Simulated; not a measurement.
Results of a calculation; reference values are marked as such.
Problem. Species: Sg VII. Configuration: [Xe] 4f14 5d10 5f14 6p6 7p2 (not the ground configuration). Code: a radial shooting solver on a logarithmic mesh with Libxc functionals. Model: Dirac Kohn-Sham, SOGGA, spin-unpolarised, spherical densities, finite nucleus; open shells are shared between the two j in proportion to 2j + 1; Fermi nuclear charge, rms radius 5.97 fm (estimated from 0.836 A^(1/3) + 0.57 fm). Some entries of the table are withheld. Estimate them.

orbital      occ.  eigenvalue (eV)  <1/r> (bohr^-1)  r(max) (bohr)
1s1/2           2        -165157.0            162.5       0.006084
2s1/2           2        -32751.95            42.70        0.03846
2p1/2           2        -31824.37            42.98        0.02596
2p3/2           4        -23857.44            26.91        0.03693
3s1/2           2        -8694.616              (1)         0.1098
3p1/2           2        -8250.230            15.16         0.1004
3p3/2           4        -6348.498            10.88         0.1218
3d3/2           4        -5650.679            10.79        0.09254
3d5/2           6        -5303.840            10.07        0.09793
4s1/2           2        -2461.476            6.495         0.2432
4p1/2           2        -2248.768            6.403         0.2377
4p3/2           4        -1719.151            4.942         0.2775
4d3/2           4        -1385.696            4.774         0.2636
4d5/2           6        -1295.395            4.521         0.2742
4f5/2           6        -856.1703            4.298         0.2262
4f7/2           8        -830.2575            4.203         0.2307
5s1/2           2        -663.2852            2.981            (2)
5p1/2           2        -571.5728            2.874         0.4956
5p3/2           4        -426.8460            2.307         0.5726
5d3/2           4              (3)            2.096         0.5982
5d5/2           6              (4)            1.992         0.6211
6p1/2           2        -143.4861            1.201          1.050
5f5/2           6        -118.0687            1.580         0.6942
6p3/2           4        -114.3958           0.9825          1.231
5f7/2           8        -114.1656            1.541         0.7081
7p1/2    0.666667         -57.1236           0.5509          2.273
7p3/2     1.33333         -49.9458           0.4816          2.596

Solution. 
(1) 3s1/2 <1/r> (bohr^-1): 15.18
(2) 5s1/2 r(max) (bohr): 0.4888
(3) 5d3/2 eigenvalue (eV): -292.7973
(4) 5d5/2 eigenvalue (eV): -271.6962

Timing: the calculation behind this took 0.28 s on one thread (processor not recorded).
